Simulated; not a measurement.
`SC[SiH2][SbH2]` + `C=C=N` → `C=C=[N][SbH2]` + `[SiH3]CS`  (cleavage of the Sb–Si bond)

Calculated with an electronic-structure code (gas phase, PBE0-D4/def2-TZVP geometries, no zero-point term in ΔE). CBS: MP2 limit from def2 TZ/QZ plus the TZ coupled-cluster correction, frozen cores. This one scheme is used for every species. Functionals use def2-TZVPP. B3LYP here is the variant with VWN-RPA as its local correlation; programs differ in this. Elements past krypton have def2 core potentials. For Sb outer-core shells are correlated without core-valence functions, which leaves a few kJ/mol of doubt a bond. One conformer a species, not always the lowest.

`SC[SiH2][SbH2]`:

```xyz
11

S    -0.921   -0.099    2.510
C    -0.622   -0.533    0.775
Si    0.320    0.824   -0.124
Sb    0.859    0.245   -2.577
H     0.352    0.179    2.835
H    -0.123   -1.501    0.693
H    -1.611   -0.640    0.324
H    -0.470    2.082   -0.091
H     1.608    1.058    0.588
H     1.354   -1.325   -2.115
H    -0.747   -0.290   -2.819
```

`C=C=N`:

```xyz
6

C     0.649   -0.595   -0.407
C    -0.217    0.121    0.257
N    -1.010    0.714    0.965
H     0.316   -1.418   -1.024
H     1.704   -0.363   -0.352
H    -1.443    1.541    0.561
```

`C=C=[N][SbH2]`:

```xyz
8

C    -1.211   -0.917    1.079
C    -0.083   -0.683    0.447
N     0.964   -0.534   -0.138
Sb    1.685    1.323   -0.705
H    -2.108   -1.140    0.519
H    -1.243   -0.903    2.159
H     1.843    0.832   -2.334
H     0.153    2.022   -1.028
```

`[SiH3]CS`:

Z-matrix (Å, degrees):
```
Si
C 1 1.878
H 1 1.489 2 110.7
H 1 1.484 2 109.8 3 121.0
H 1 1.488 2 108.8 3 -119.4
S 2 1.813 1 111.4 3 177.0
H 2 1.092 1 112.3 3 52.0
H 2 1.093 1 109.3 3 -67.0
H 6 1.343 2 97.3 1 -50.2
```

```csv
level,ΔE (eV)
PBE-D4,0.42
PBE0-D4,0.44
B3LYP-D4,0.29
B2PLYP,0.26
MP2/def2-TZVPP,0.28
SCS-MP2/def2-TZVPP,0.22
HF/def2-QZVPP,0.17
MP2/def2-QZVPP,0.30
```

**Question.** What does CCSD(T)/CBS give? (An estimate is asked.)

**Answer.** Computed: +0.35 eV. The listed levels differ from it by 0.07, 0.09, -0.06, -0.09, -0.07, -0.13, -0.18, -0.05 eV.

Largest T1 diagnostic among the species: 0.015.

In def2-TZVPP, CCSD(T) changes the Hartree–Fock value by +0.12 eV (the triples alone add +0.00 eV) and MP2 changes it by +0.10 eV.

CCSD(T)/CBS has its own doubt, a few kJ/mol and more with outer-core shells, so smaller differences from it don't rank the levels.

Wall-clock times of runs on species here (6 to 11 atoms): PBE-D4/def2-TZVPP single point (4 runs), 0.6 to 3.1 s each; PBE0-D4/def2-TZVPP single point (4 runs), 0.6 to 4.1 s each; MP2/def2-QZVPP single point (3 runs), 14 to 27 s each; PBE0-D4/def2-TZVP relaxation (4 runs), 7.5 to 78 s each; CCSD(T)/def2-TZVPP single point (4 runs), 4.2 s to 4.2 min each; PBE0-D4/def2-TZVP vibrational analysis (3 runs), 15 s to 1.8 min each. They ran on 2 to 4 threads of various Arm Neoverse and Intel Xeon processors. The hosts were shared, so the times are rough. The program was a development build.
